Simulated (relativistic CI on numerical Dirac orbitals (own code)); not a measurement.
Sensitivity of the levels of Ts CIII to α and to the nuclear radius

Calculated at this level of theory: Dirac-Coulomb-Breit CI, orbitals from a KLI potential per configuration, derivatives by finite differences, unscaled Slater integrals, QED left out (own radial code, finite nucleus).

Configurations in the expansion (outside the closed core [Ne]): 3s2.3p3, 3s2.3p2.3d, 3s.3p4, 3s2.3p.3d2, 3p5, 3s.3p3.3d, 3p3.3d2, 3s.3p2.3d2. Levels of other configurations are missing.

With x = (α/α₀)² − 1 an excitation energy changes as ω = ω₀ + qx; K = 2q/ω₀ is the relative enhancement. Terms are leading LS components, so labels can repeat. The field-shift factor is F = δν/δ⟨r²⟩ for the transition from the lowest level.

Lowest level 3s2.3p3 2P°_3/2.

```csv
Level,ω₀ (cm⁻¹),q (cm⁻¹),K,F (GHz/fm²)
3s2.3p2.3d 2D_3/2,3436117,444500,0.259,1700
3s2.3p2.3d 2D_5/2,8975109,6.128e+06,1.37,3820
3s2.3p3 4S°_3/2,30997092,6.012e+07,3.88,-163000
3s2.3p3 2D°_5/2,31125109,6.002e+07,3.86,-163000
3s2.3p3 2P°_1/2,31372209,6.01e+07,3.83,-163000
3s.3p4 4P_5/2,33911290,5.876e+07,3.47,-578000
3s.3p4 2P_3/2,34218202,5.968e+07,3.49,-349000
3s2.3p2.3d 4F_5/2,34324846,6.034e+07,3.52,-173000
3s.3p4 2S_1/2,34328641,5.942e+07,3.46,-417000
3s2.3p2.3d 4D_1/2,34418160,6.007e+07,3.49,-261000
3s2.3p2.3d 4D_3/2,34428671,5.999e+07,3.48,-262000
3s2.3p2.3d 2G_7/2,34472444,6.033e+07,3.5,-161000
3s2.3p2.3d 2D_5/2,35028083,6.056e+07,3.46,-180000
3s2.3p2.3d 2P_1/2,35252320,6.028e+07,3.42,-252000
3s2.3p2.3d 2D_3/2,35323051,5.996e+07,3.39,-319000
3s.3p3.3d 4D°_5/2,37282062,5.907e+07,3.17,-597000
3s.3p3.3d 4D°_3/2,37303035,5.907e+07,3.17,-595000
3s.3p3.3d 4P°_1/2,37358345,5.906e+07,3.16,-605000
3s.3p3.3d 2F°_7/2,37449209,5.904e+07,3.15,-607000
3s.3p3.3d 2D°_3/2,37666276,5.937e+07,3.15,-524000
3s2.3p.3d2 4G°_5/2,37680711,6.001e+07,3.19,-343000
3s.3p3.3d 4D°_1/2,37855942,5.938e+07,3.14,-516000
3s.3p3.3d 2F°_5/2,38095176,5.97e+07,3.13,-432000
```

At this charge energies of transitions that change n are usually good to better than 1 %, and those within a shell (Δn = 0) to a few per cent.
